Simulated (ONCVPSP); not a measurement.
Building the ONCV potential for vanadium (Wu-Cohen, scalar-relativistic).

Input for ONCVPSP 4.0.1:

```
# ATOM AND REFERENCE CONFIGURATION
# atsym  z   nc   nv     iexc    psfile
  V 23.00    3    3  -118130      upf
#
#   n    l    f
    1    0    2.00
    2    0    2.00
    2    1    6.00
    3    0    2.00
    3    1    6.00
    3    2    2.00
#
# PSEUDOPOTENTIAL AND OPTIMIZATION
# lmax
    2
#
#   l,   rc,      ep,       ncon, nbas, qcut
    0    1.20    0.00    5    8   12.10
    1    1.15    0.00    4    8   11.00
    2    1.15    0.00    4    9   14.30
#
# LOCAL POTENTIAL
# lloc, lpopt,  rc(5),   dvloc0
    2    5    1.15    0.00
#
# VANDERBILT-KLEINMAN-BYLANDER PROJECTORs
# l, nproj, debl
    0    3    1.40
    1    2    3.30
    2    0    4.00
#
# MODEL CORE CHARGE
# icmod, fcfact, rcfact
    1    0.40    0.00
#
# LOG DERIVATIVE ANALYSIS
# epsh1, epsh2, depsh
   -5.00    5.00    0.04
#
# OUTPUT GRID
# rlmax, drl
    6.00    0.01
#
# TEST CONFIGURATIONS
# ncnf
    4
# nvcnf
#   n    l    f
    4
    3    0    2.00
    3    1    6.00
    3    2    3.00
    4    0    2.00
#
    4
    3    0    2.00
    3    1    6.00
    3    2    3.00
    4    0    1.00
#
    3
    3    0    2.00
    3    1    6.00
    3    2    3.00
#
    4
    3    0    2.00
    3    1    6.00
    3    2    3.00
    4    0    1.50
#
```

Command:

```bash
oncvpsp.x < V.dat > V.out
```

The program printed (shortened: citation, most of the input echo, consistency checks and plot data are left out):

```
ONCVPSP  (Optimized Norm-Conservinng Vanderbilt PSeudopotential)
scalar-relativistic version 4.0.1

#   n    l    f        energy (Ha)
    1    0    2.00    -1.9834858E+02
    2    0    2.00    -2.3416522E+01
    2    1    6.00    -1.9774253E+01
    3    0    2.00    -3.8081704E+00
    3    1    6.00    -2.8383330E+00
    3    2    2.00    -1.3580935E+00

Reference configufation results
  iterations    23
  all-electron total energy (Ha)   -9.46765754D+02

Begin loop to  construct optimized pseudo wave functions
and semi-local pseudopoentials for all angular momenta

WARNING wellstate: negative energy specified for n= 4 l=  0
WARNING scattering state with energy  0.25000000
WARNING will be used for the first projector

   Wellstate for l =  0  n =  6
     eigenvalue =   0.2500
     asymptotic potential =   0.7500
     half-point radius =  5.2976

   Wellstate for l =  0  n =  6
     eigenvalue =   1.6500
     asymptotic potential =   2.1500
     half-point radius =  2.9725

Calculating optimized projector #   1

 for l=   0

    Fraction of norm inside rc  0.798943
    Optimizing pswf for qcut=  12.09 a_B^-1,  ecut=  73.11 Ha
    Residual kinetic energy error=  8.52D-07 Ha
 ERROR pspot:  first pseudo wave function has node,          program will stop
 ERROR pspot: try changing psp parameters for this l
```

The run stopped because the optimised pseudo-wave of the first projector has a node, so the radial equation cannot be inverted for a potential.

The run took about 0.2 s on one core of a shared server CPU.
